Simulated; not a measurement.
Reactions of CH5BrInN (`[CH3][In]([NH2])[Br]`).

Computed with an electronic-structure code on PBE0-D4/def2-TZVP structures; ΔE is electronic, products minus reactants. CCSD(T)/CBS adds triple-zeta CCSD(T) − MP2 to the extrapolated MP2 energy (def2 sets, frozen cores). This one scheme is used for every species. DFT in def2-TZVPP. Open shells (•) are unrestricted, without spin–orbit coupling. def2 core potentials past Kr. For Br, In, Te outer-core shells are correlated without core-valence functions, which leaves a few kJ/mol of doubt a bond. Scalar relativity is left out up to krypton. One conformer a species, not always the lowest.

| reaction | r2SCAN-D4 (eV) | PBE-D4 (eV) | CCSD/CBS(def2) (eV) | ωB97X-V (eV) | CCSD(T)/CBS(def2) (eV) |
| --- | --- | --- | --- | --- | --- |
| `[CH3][In]([NH2])[Br]` → `[CH3]`• + `[NH2][In][Br]`• | 2.57 | 2.72 | 2.91 | 3.00 | 3.00 |
| `[CH3][In]([NH2])[Br]` + `CBCF` → `CBC(C)F` + `[NH2][InH][Br]` | 0.15 | 0.18 | 0.20 | 0.13 | 0.21 |
| `[CH3][In]([NH2])[Br]` + NH₃ → `[CH3][In]([NH2])[NH2]` + HBr | 1.54 | 1.48 | 1.50 | 1.50 | 1.48 |
| `[CH3][In]([NH2])[Br]` + H₂Te → `[CH3][In]([NH2])[TeH]` + HBr | 0.22 | 0.17 | 0.18 | 0.25 | 0.16 |

Largest T1 diagnostic: 0.016, for `[NH2][In][Br]`•.

Wall times of runs on species here: PBE0-D4/def2-TZVP vibrational analysis (10 runs), 1.5 s to 3.9 min each. They ran on 2 to 4 threads of various AMD EPYC and Intel Xeon processors (where recorded), plus one NVIDIA H100 GPU for one of the runs. Some shared hosts and GPUs; development build.
